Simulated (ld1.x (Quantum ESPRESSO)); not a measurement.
## Po (Z = 84), TM: configuration errors across variants

* Element: polonium
* Generator: ld1.x (Quantum ESPRESSO) 7.5
* Type: norm-conserving Troullier–Martins (Kleinman–Bylander form)
* Functional: LDA (PZ)
* Relativity: scalar-relativistic
* Frozen core: [Xe] 4f14
* Valence charge: 16
* Reference configuration: 5d10 6s2 6p2.5 (charge +1.5)
* Partial waves: 6s (bound): rc 1.55 bohr; 6p (bound): rc 1.75 bohr; 5d (bound): rc 1.20 bohr
* Local potential: all-electron potential smoothed inside 1.20 bohr (lloc = -2)
* Core correction: Bessel-smoothed model core inside 1.20 bohr

All-electron excitation energies from the reference (eV): (1) 5d10 6s2 6p4 -17.042; (2) 5d10 6s2 6p3 -7.610; (3) 5d10 6s2 6p2 9.675; (4) 5d10 6s2 6p3.5 -13.252; (5) 5d9 6s2 6p5 12.240; (6) 5d10 6s2 6p0 70.565; (7) 5d10 6s2 6p1 35.549; (8) 5d10 6s2 6p2.5 spin -0.908; (9) 5d10 6s2 6p4 spin -17.485.

Spin tests fill each open shell by Hund’s rule, majority spin first.

3 further variants failed, have other tests or too few solved ones, and are left out.

A true bound ghost makes a file unfit for plane-wave use even where its test errors are small: the radial tests pick states by their node count and pass the ghost by.

Errors AE − PS in meV (a dash: test not solved or not reliable):

```tsv
change	(1)	(2)	(3)	(4)	(5)	(6)	(7)	(8)	(9)	bound ghosts
base	-28	-0.4	-7.8	-9.8	-314	-33	-33	-1.4	-39	s, p
all radii but the core radius scaled by about 1.05 (s 1.64, p 1.84, d 1.26 bohr); local potential all-electron potential smoothed inside 1.26 bohr (lloc = -2)	-54	-2.1	-8.8	-19	-363	-34	-37	-0.1	-75	s, p
local potential the d channel	-24	+0.1	-7.5	-7.9	-306	-35	-32	-1.2	-32	s, p
wave 6p (bound): rc 1.75 bohr becomes 6p (bound): rc 2.38 bohr	-3.5	+2.4	-5.8	+1.2	-331	-35	-24	+9.2	-2.6	s, p
wave 6s (bound): rc 1.55 bohr becomes 6s (bound): rc 1.52 bohr	-28	-0.4	-7.8	-9.9	-318	-35	-34	-1.6	-39	s, p
wave 5d (bound): rc 1.20 bohr becomes 5d (bound): rc 1.32 bohr	-28	-0.3	-7.7	-9.8	-315	-33	-33	-1.4	-39	s, p
core correction Bessel-smoothed model core inside 1.04 bohr	-28	-0.4	-7.8	-9.8	-315	-33	-33	-1.5	-39	s, p
wave 5d (bound): rc 1.20 bohr becomes 5d (bound): rc 1.72 bohr	-28	-0.3	-7.7	-9.8	-316	-33	-33	-1.4	-39	s, p
```

**Question.** Give the same row for: local potential all-electron potential smoothed inside 1.02 bohr (lloc = -2).

**Answer.** +9.0, +3.7, -4.4, +6.9, -187, -26, -15, +1.7, +9.9; bound ghosts: s, p.

Run times: 9 timed runs behind this took 2.5 to 2.6 s of wall time each (median 2.5 s), on one thread (processor not recorded).
